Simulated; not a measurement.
Am3+, 92 electrons, occupied as [Rn] 5f6 (the NIST ground configuration). Calculated with a radial shooting solver on a logarithmic mesh with Libxc functionals: scalar-relativistic Kohn-Sham, exchange-only B88, spin-polarised, spherical densities, point nucleus; open shells are filled with parallel spins first (spin-orbit coupling, left out, can overturn this in heavy ions).

Normalised radial functions P(r) = r R(r), r in bohr:

r,6s up,6s down,5f up
0.0006116,0.0561,0.0553,0.0000
0.0008222,0.0677,0.0666,0.0000
0.001105,0.0808,0.0796,0.0000
0.001474,0.0949,0.0935,0.0000
0.001982,0.1100,0.1084,0.0000
0.002644,0.1240,0.1221,0.0000
0.003555,0.1352,0.1332,0.0000
0.004779,0.1395,0.1374,0.0000
0.006374,0.1321,0.1301,0.0000
0.00857,0.1062,0.1046,0.0001
0.01152,0.0562,0.0553,0.0003
0.01537,-0.0171,-0.0168,0.0007
0.02066,-0.1079,-0.1063,0.0020
0.02778,-0.1860,-0.1832,0.0055
0.03705,-0.2037,-0.2007,0.0138
0.04981,-0.1146,-0.1129,0.0337
0.06644,0.0741,0.0730,0.0745
0.08932,0.2621,0.2582,0.1521
0.1201,0.2463,0.2426,0.2723
0.1602,-0.0472,-0.0467,0.4069
0.2153,-0.3744,-0.3688,0.4876
0.2895,-0.2696,-0.2651,0.3978
0.3862,0.2629,0.2598,0.0861
0.5192,0.5839,0.5741,-0.3872
0.698,0.1263,0.1196,-0.8037
0.931,-0.6737,-0.6680,-0.9647
1.252,-1.0436,-1.0340,-0.8587
1.669,-0.7923,-0.7977,-0.6101
2.245,-0.3501,-0.3641,-0.3440
3.018,-0.0881,-0.0962,-0.1499
4.025,-0.0120,-0.0140,-0.0482
5.411,-0.0007,-0.0008,-0.0094

6s up: eigenvalue -77.957 eV, 5 radial nodes at r = 0.0145, 0.0600, 0.154, 0.339, 0.731 bohr, <r> = 1.36 bohr, 90 % of the charge inside 1.93 bohr. 6s down: eigenvalue -74.144 eV, 5 radial nodes at r = 0.0145, 0.0600, 0.154, 0.339, 0.730 bohr, <r> = 1.38 bohr, 90 % of the charge inside 1.96 bohr. 5f up: eigenvalue -29.724 eV, 1 radial node at r = 0.409 bohr, <r> = 1.24 bohr, 90 % of the charge inside 1.96 bohr.

Run time: the run behind this took 0.39 s of wall time on one thread (processor not recorded).
